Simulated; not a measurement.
A structure relaxed at PBE-D4/def2-SVP, charge 0, quartet:

Cartesian coordinates in Å:
```
Nd -0.699 0.260 -0.673
O 0.296 -1.402 -1.520
C 1.039 -2.496 -1.940
H 1.570 -2.302 -2.906
H 0.404 -3.403 -2.102
H 1.823 -2.785 -1.197
O 0.539 1.962 -0.477
C 1.440 2.987 -0.223
H 1.312 3.845 -0.930
H 2.503 2.653 -0.320
H 1.329 3.406 0.809
O -1.766 -0.207 1.091
C -2.320 -0.551 2.316
H -2.758 -1.581 2.310
H -3.143 0.144 2.618
H -1.567 -0.529 3.143
```

Task: Give its formula.

Result: C3H9NdO3.

Task: Summarise the bond lengths by kind (pairs closer than 1.2 times the sum of covalent radii, bridged metal pairs left out).

Result: 3 × Nd–O 2.11 Å; 3 × C–O 1.39 Å; 9 × C–H 1.12 Å. The metal has 3 neighbours: O 2.11 Å, O 2.11 Å, O 2.11 Å.

In the def2 sets Nd takes a core potential; there is no spin–orbit coupling. With an open 4f shell the SCF may have ended on a state above the lowest. The relaxation made no stability test and no search for a lower SCF solution. No other spin state of charge 0 was run.

Cost: the PBE-D4/def2-SVP relaxation behind this (16 atoms in its input) needed 2.9 min on 4 threads of Arm Neoverse V2. The command was `dft run in.yaml --threads 4 --pin off --events-out ev --progress --plain --max-ram 6963MiB`. The host was shared, so the time is rough. The program was a development build.
